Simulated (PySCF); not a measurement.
## Finite-field polarisability of N⁺ (nitrogen, charge +1)

[He] 2s2 2p2, high-spin 3P determinant. Calculation: PySCF 2.14, in def2-QZVPPD; the non-relativistic Hamiltonian (point nucleus). Frozen: 1s2. Energy changes in a uniform field (μhartree):

```tsv
axis	F (au)	HF	MP2	CCSD	CCSD(T)
x	0.0071	-100.687	-90.425	-91.919	-92.003
x	0.0142	-402.732	-361.806	-367.719	-368.053
y	0.0072	-100.855	-96.324	-95.239	-95.252
y	0.0144	-403.458	-385.361	-381.018	-381.071
```

By symmetry the remaining axis equals y.

Q: Derive α along x at CCSD(T) from the two fields.

A: With ΔE = −αF²/2 − γF⁴/24, α = −(16 ΔE(F) − ΔE(2F))/(6F²) = 3.650 bohr³.

Q: And the mean polarisability at each level?

A: The components xx, yy, zz at CCSD(T) are 3.650, 3.675, 3.675, the third axis being equal by symmetry to one of the two computed. Means: HF 3.926, MP2 3.673, CCSD 3.665, CCSD(T) 3.666 bohr³.
